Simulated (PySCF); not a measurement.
## Computed data sheet: `CC1=C[C@@H](C(C)C)[Ge@H]([CH3])[CH2]1`

C₉H₁₈Ge.
Structure used (PBE0-D3(BJ)/def2-SVP), in Å, numbered top down from 1:
```
atom  x, y, z in Å
C1    -2.7526    1.8323   -1.4124
C2    -1.7695    0.8976   -0.7799
C3    -0.4910    0.7877   -1.1881
C4     0.4833   -0.1570   -0.5366
C5     1.7637    0.4955    0.0192
C6     2.4892    1.3424   -1.0234
C7     2.7020   -0.5645    0.5854
Ge8   -0.6602   -1.0192    0.8342
C9    -0.8933   -2.9388    0.5693
C10   -2.2511    0.0365    0.3626
H11   -3.1554    2.5390   -0.6669
H12   -3.6186    1.2793   -1.8151
H13   -2.3031    2.4126   -2.2310
H14   -0.1496    1.4011   -2.0310
H15    0.7983   -0.9214   -1.2749
H16    1.4658    1.1665    0.8468
H17    1.8701    2.1789   -1.3789
H18    3.4154    1.7699   -0.6082
H19    2.7669    0.7318   -1.8994
H20    3.0211   -1.2638   -0.2061
H21    2.2197   -1.1567    1.3792
H22    3.6087   -0.1109    1.0150
H23   -0.1656   -0.7347    2.2716
H24   -1.2236   -3.1334   -0.4621
H25   -1.6459   -3.3469    1.2602
H26    0.0552   -3.4713    0.7341
H27   -3.0931   -0.6046    0.0479
H28   -2.6279    0.6531    1.1965
```

PBE0-D3(BJ)/def2-SVP geometry optimisation, gas phase (PySCF):

```
Point group                  : C1
Rotational constants A, B, C : 1.070, 0.886, 0.533 GHz
```

**B97-2/pcSseg-1 ground state and GIAO shieldings, non-relativistic (PySCF)**

```
Dipole moment                                               : 0.41 D
HOMO energy                                                 : -6.42 eV
LUMO energy                                                 : 0.55 eV
HOMO–LUMO gap                                               : 6.97 eV
13C chemical shifts (computed TMS as zero) by class         : 144.9 (C2), 135.7 (C3), 45.4 (C4), 35.0 (C5), 26.3 (C7), 25.3 (C1), 23.4 (C6), 22.2 (C10), -2.3 (C9) ppm
1H chemical shifts (computed TMS as zero) by class          : 5.82 (H14), 4.38 (H23), 1.85 (H11/H12/H13), 1.57 (H28), 1.35 (H15), 1.21 (H16), 1.14 (H27), 1.04 (H17/H18/H19), 0.93 (H20/H21/H22), 0.35 (H24/H25/H26) ppm
Isotropic shieldings of nuclei other than C and H, by class : 1334 (Ge8) ppm
```

Monoisotopic mass (most abundant isotopes): 200.0620 u.

In atomic units the dipole is 0.16 e·bohr (1 au = 2.5417 D). With B = h/(8π²I), that is 505.379 GHz u Å² over I, the principal moments of inertia are 472.2, 570.3 and 948.5 u Å² (most abundant isotopes); the inertial defect Ic − Ia − Ib is -94.0 u Å² (zero for a rigid planar frame, negative otherwise). The rotational constants make it an asymmetric top with κ = (2B − A − C)/(A − C) = 0.32, nearer the oblate limit (+1). A dipole of 0.41 D is allowed in C1, and pure rotational transitions are dipole-allowed.

The calculation is non-relativistic and has no spin–orbit coupling, an omission that weighs most on germanium. Atoms bound to Ge lack the heavy atom's spin–orbit term in their shielding, so their NMR values are less reliable. NMR classes are plain means over equivalent atoms (diastereotopic ones count apart unless rotation or inversion swaps them), as if these changed places fast; in this geometry the members of some classes differ.

For the geometry optimisation (PBE0-D3(BJ)/def2-SVP), time: 20 min of wall time; peak memory 1.1 GiB. Hardware: AMD EPYC, one thread, on a shared host.

One conformer stands for the species.
